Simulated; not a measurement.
All-electron atom: Cm IV in [Rn] 5f7. Calculated with a radial shooting solver on a logarithmic mesh with Libxc functionals: scalar-relativistic Kohn-Sham, BP86, spin-polarised, spherical densities, finite nucleus; open shells are filled with parallel spins first; Fermi nuclear charge, rms radius 5.8153 fm.

Unscreened Slater integrals over Kohn-Sham orbitals (hartree). They are taken over the spin-up orbitals.

| integral | value |
|---|---|
| F0(5f,5f) | 0.76648 |
| F2(5f,5f) | 0.38099 |
| F4(5f,5f) | 0.24841 |
| F6(5f,5f) | 0.18219 |
| F0(5f,6p) | 0.61680 |
| F2(5f,6p) | 0.27627 |
| G2(5f,6p) | 0.18314 |
| G4(5f,6p) | 0.13545 |
| F0(5f,6s) | 0.70669 |
| G3(5f,6s) | 0.22485 |
| F0(5f,5d) | 0.89525 |
| F2(5f,5d) | 0.42528 |
| F4(5f,5d) | 0.27412 |
| G1(5f,5d) | 0.50552 |
| G3(5f,5d) | 0.31251 |
| G5(5f,5d) | 0.22309 |
| F0(6p,6p) | 0.54887 |
| F2(6p,6p) | 0.30122 |
| F0(6p,6s) | 0.59856 |
| G1(6p,6s) | 0.37153 |
| F0(6p,5d) | 0.66893 |
| F2(6p,5d) | 0.22298 |
| G1(6p,5d) | 0.064393 |
| G3(6p,5d) | 0.061886 |
| F0(6s,6s) | 0.67254 |
| F0(6s,5d) | 0.79104 |
| G2(6s,5d) | 0.13655 |
| F0(5d,5d) | 1.1150 |
| F2(5d,5d) | 0.59066 |
| F4(5d,5d) | 0.40290 |

Derived for the open shells (J is the average intra-shell exchange parameter used in DFT+U). 5f: F4/F2 = 0.652, F6/F2 = 0.478, J = (286 F2 + 195 F4 + 250 F6)/6435 = 0.03154 hartree.

Cost: the run behind this took 0.67 s of wall time on one thread (processor not recorded).
